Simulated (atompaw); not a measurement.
# Mn (Z = 25) PAW (atompaw): all-electron and pseudo phase curves

manganese (Mn), PAW, made with atompaw 4.2.0.5 (PBE, scalar-relativistic). Core [Ne], reference 3s2 3p6 3d5 4s2 4p0. Waves: 3s (bound): rc 0.95 bohr; 4s (bound): rc 1.60 bohr; 3p (bound): rc 1.25 bohr; 4p (bound, empty): rc 1.60 bohr; 3d (bound): rc 1.60 bohr; 3d channel at 0.45 Ry: rc 1.60 bohr. Local part: troulliermartins scheme with l = 3 at -0.5 Ry, radius 1.40 bohr. Core correction: smooth core density matched at 1.00 bohr. Augmentation charge: besselshape compensation charge, radius 1.30 bohr; PAW radius 1.60 bohr; waves and projectors: custom polynom vanderbiltortho.

The phase is arctan(r·u′/u) with u = r·R(r), unwrapped; energies in Ry, scanned from -8 to 5 Ry. A pole is an energy at which the radial function vanishes at the test radius. The pseudo phase is shifted by a multiple of π to meet the all-electron one at the reference energy, and phase errors are pseudo minus all-electron; the curves can meet again beyond the range given. Levels narrower than the energy grid can be missing from the lists of poles.

```tsv
channel	radius (bohr)	reference energy (Ry)	poles, all-electron	poles, pseudo	unbroken range about the reference energy with phases within 0.05 rad	phase error 1 Ry above the reference energy (rad)
s	1.60	-0.38	-5.80	-5.80	below 2.8	-0.001
p	1.60	-0.10	-3.31	-3.31	below 2.8	-0.001
d	1.60	-0.50	0.65	0.65	the whole range	+0.000
```

Phases in the d channel:

| E (Ry) | all-electron | pseudo |
| --- | --- | --- |
| -8.00 | 1.348 | 1.348 |
| -7.76 | 1.344 | 1.345 |
| -7.52 | 1.340 | 1.341 |
| -7.28 | 1.336 | 1.337 |
| -7.04 | 1.332 | 1.333 |
| -6.80 | 1.328 | 1.328 |
| -6.56 | 1.323 | 1.323 |
| -6.32 | 1.318 | 1.318 |
| -6.08 | 1.312 | 1.312 |
| -5.84 | 1.306 | 1.307 |
| -5.60 | 1.300 | 1.300 |
| -5.36 | 1.293 | 1.294 |
| -5.12 | 1.286 | 1.286 |
| -4.88 | 1.278 | 1.278 |
| -4.64 | 1.269 | 1.269 |
| -4.40 | 1.259 | 1.259 |
| -4.16 | 1.248 | 1.248 |
| -3.92 | 1.235 | 1.236 |
| -3.68 | 1.221 | 1.222 |
| -3.44 | 1.205 | 1.205 |
| -3.20 | 1.186 | 1.187 |
| -2.96 | 1.164 | 1.164 |
| -2.72 | 1.137 | 1.137 |
| -2.48 | 1.103 | 1.103 |
| -2.24 | 1.060 | 1.060 |
| -2.00 | 1.003 | 1.003 |
| -1.76 | 0.923 | 0.923 |
| -1.52 | 0.803 | 0.804 |
| -1.28 | 0.611 | 0.611 |
| -1.04 | 0.283 | 0.283 |
| -0.80 | -0.225 | -0.225 |
| -0.56 | -0.745 | -0.745 |
| -0.32 | -1.089 | -1.089 |
| -0.08 | -1.293 | -1.293 |
| 0.16 | -1.419 | -1.419 |
| 0.40 | -1.505 | -1.505 |
| 0.64 | -1.568 | -1.568 |
| 0.88 | -1.617 | -1.617 |
| 1.12 | -1.657 | -1.657 |
| 1.36 | -1.691 | -1.691 |
| 1.60 | -1.722 | -1.722 |
| 1.84 | -1.750 | -1.750 |
| 2.08 | -1.778 | -1.777 |
| 2.32 | -1.804 | -1.804 |
| 2.56 | -1.831 | -1.830 |
| 2.80 | -1.858 | -1.857 |
| 3.04 | -1.887 | -1.886 |
| 3.28 | -1.919 | -1.917 |
| 3.52 | -1.953 | -1.950 |
| 3.76 | -1.992 | -1.987 |
| 4.00 | -2.035 | -2.030 |
| 4.24 | -2.086 | -2.078 |
| 4.48 | -2.147 | -2.135 |
| 4.72 | -2.219 | -2.203 |
| 4.96 | -2.308 | -2.284 |

Time and hardware: the atompaw run behind this took 9.2 s (wall time) on one thread (processor not recorded).
